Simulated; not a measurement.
Gas-phase electronic energies from the program, PBE0-D4/def2-TZVP geometries. CCSD(T)/CBS is the MP2 limit (def2-TZVPP, def2-QZVPP) plus CCSD(T) − MP2 in def2-TZVPP, frozen cores. Functionals use def2-TZVPP. def2 core potentials past Kr. For Sb outer-core shells are correlated without core-valence functions, which leaves a few kJ/mol of doubt a bond. One conformer a species, not always the lowest.

Consider the ligand exchange at a B–C bond: `CB[CH2][SbH2]` + `NC[SiH3]` → `CBNC[SiH3]` + `[CH3][SbH2]`.

CCSD(T)/CBS gives -1.12 eV.

Problem. Another level gave -1.17 eV. Which?
A. B2PLYP/def2-TZVPP
B. HF/def2-TZVPP
C. MP2/def2-TZVPP
D. PBE/def2-TZVPP

Solution. D. PBE -1.17, HF/def2-TZVPP -1.27, B2PLYP -1.21, MP2/def2-TZVPP -1.12 eV.

Largest T1 diagnostic among the species: 0.013.

The D4 term adds +0.05 eV with B3LYP and +0.03 eV with PBE0; it sums over pairs of atoms, weighted by their polarisabilities, and B3LYP, whose exchange is more repulsive, gets the larger term. In def2-TZVPP, CCSD(T) changes the Hartree–Fock value by +0.12 eV (the triples alone add +0.02 eV) and MP2 changes it by +0.15 eV.

B3LYP here is the variant with VWN-RPA as its local correlation; programs differ in this.

CCSD(T)/CBS has its own doubt, a few kJ/mol and more with outer-core shells, so smaller differences from it don't rank the levels.

Wall times of runs on species here (7 to 15 atoms): PBE0-D4/def2-TZVPP single point (4 runs), 1.9 to 3.1 s each; CCSD(T)/def2-TZVPP single point (4 runs), 18 s to 3.5 min each. They ran on 2 to 4 threads of various Arm Neoverse and Intel Xeon processors (where recorded). Some hosts were shared, and the program was a development build.
